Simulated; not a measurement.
Species: Cm. Configuration: [Rn] 5f7 6d1 7s2. Method: scalar-relativistic Kohn-Sham, SCAN, spin-unpolarised, spherical densities, finite nucleus; meta-GGA in the generalised Kohn-Sham scheme; Fermi nuclear charge, rms radius 5.8153 fm; computed with a radial shooting solver on a logarithmic mesh with Libxc functionals.

Radial electron density D(r) = 4 pi r^2 rho(r):

```
   r/bohr * D(r) (the largest magnitude, 186, reaches the edge; | marks zero)
0.0007229 |    *
0.0009955 |       *
 0.001371 |           *
 0.001888 |                *
   0.0026 |                       *
 0.003581 |                              *
 0.004931 |                                    *
 0.006736 |                                        *
 0.009277 |                                        *
  0.01278 |                                     *
  0.01759 |                                    *
  0.02423 |                                          *
  0.03337 |                                                     *
  0.04595 |                                                      *
  0.06328 |                                             *
  0.08714 |                                                *
     0.12 |                                                     *
   0.1653 |                                      *
   0.2276 |                                    *
   0.3134 |                                    *
   0.4316 |                  *
   0.5944 |            *
   0.8186 |         *
    1.118 |     *
     1.54 |  *
    2.121 |*
    2.921 *
    4.022 *
    5.539 *
    7.628 *
     10.5 *
```

D(r) has 4 maxima, at r = 0.00784, 0.0398, 0.112, 0.274 bohr, and minima at 0.0161, 0.0702, 0.195 bohr, inside which lie 1.82, 10.78, 30.14 electrons.

Run time: the run behind this needed 0.18 s of wall time on one thread (processor not recorded).
